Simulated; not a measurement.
Reactions of CH$_{8}$OSi$_{3}$ (`O=C[SiH2][SiH2][SiH3]`).

Gas-phase electronic energies from the program, PBE0-D4/def2-TZVP geometries. CCSD(T)/CBS is the MP2 limit (def2-TZVPP, def2-QZVPP) plus CCSD(T) − MP2 in def2-TZVPP, frozen cores. This one scheme is used for every species. Double bonds are as drawn, so ΔE can hold a change between cis and trans. Functionals use def2-TZVPP. For Ge, Mg, Se outer-core shells are correlated without core-valence functions, which leaves a few kJ/mol of doubt a bond. Scalar relativity is left out up to krypton. One conformer a species, not always the lowest.

```
                                                                                          reaction  CCSD(T)/CBS(def2) (kcal/mol)
                     `O=C[SiH2][SiH2][SiH3]` + `N=C1OCO1` → `N=C1OC([SiH3])O1` + `O=C[SiH2][SiH3]`                           8.0
          `O=C[SiH2][SiH2][SiH3]` + `[BH2][GeH2][Cl]` → `B[SiH2][SiH2][SiH3]` + `O=[CH][GeH2][Cl]`                             ?
                          `O=C[SiH2][SiH2][SiH3]` + `NC[SeH]` → `NC[Se][SiH3]` + `O=C[SiH2][SiH3]`                         -13.9
                                 `O=C[SiH2][SiH2][SiH3]` + CH₃NH₂ → `CN[SiH2]C=O` + `[SiH3][SiH3]`                             ?
                `O=C[SiH2][SiH2][SiH3]` + `[OH][Mg][Cl]` → `[SiH3][O][Mg][Cl]` + `O=C[SiH2][SiH3]`                         -26.0
                     `O=C[SiH2][SiH2][SiH3]` + `OC[SiH2]O` → `O=CO[SiH2]CO` + `[SiH3][SiH2][SiH3]`                         -11.3
`O=C[SiH2][SiH2][SiH3]` + `[SiH3][NH][AlH][Cl]` → `[SiH3][N]([SiH3])[AlH][Cl]` + `O=C[SiH2][SiH3]`                         -10.5
             `O=C[SiH2][SiH2][SiH3]` + `N=C(F)O[SiH3]` → `N=C([SiH3])O[SiH3]` + `O=C[SiH2][SiH2]F`                             ?
                   `O=C[SiH2][SiH2][SiH3]` + `C/C=C(\N)O` → `N[SiH2][SiH2][SiH3]` + `C/C=C(\O)C=O`                         -22.8
   `O=C[SiH2][SiH2][SiH3]` + `[SiH3][SiH2][SiH3]` → `[SiH3][SiH2][SiH2][SiH2][SiH2][SiH3]` + `C=O`                          -8.5
```

Task: Fill in the missing values. (Estimate.)

Result: the program gave: `O=C[SiH2][SiH2][SiH3]` + `[BH2][GeH2][Cl]` → `B[SiH2][SiH2][SiH3]` + `O=[CH][GeH2][Cl]`: +2.8 kcal/mol; `O=C[SiH2][SiH2][SiH3]` + CH₃NH₂ → `CN[SiH2]C=O` + `[SiH3][SiH3]`: -9.8 kcal/mol; `O=C[SiH2][SiH2][SiH3]` + `N=C(F)O[SiH3]` → `N=C([SiH3])O[SiH3]` + `O=C[SiH2][SiH2]F`: -38.7 kcal/mol.

Largest T1 diagnostic: 0.016, for `O=C[SiH2][SiH3]`.

Wall-clock times of runs on species here (4 to 20 atoms): PBE0-D4/def2-TZVPP single point (27 runs), 0.35 to 9.5 s each on 2 to 4 threads, plus one NVIDIA H100 GPU for 2 of the runs; MP2/def2-QZVPP single point (25 runs), 4.9 to 57 s each on 2 to 4 threads, plus one NVIDIA H100 GPU for 2 of the runs; PBE0-D4/def2-TZVP relaxation (27 runs), 4.1 s to 2.3 min each on 2 to 4 threads, plus one NVIDIA H100 GPU for 2 of the runs; CCSD(T)/def2-TZVPP single point (27 runs), 1 s to 5.6 min each on 2 to 4 threads, plus one NVIDIA H100 GPU for 2 of the runs. They ran on various AMD EPYC, Arm Neoverse and Intel Xeon processors (where recorded). Some hosts and some GPUs were shared with other jobs. The program was a development build.
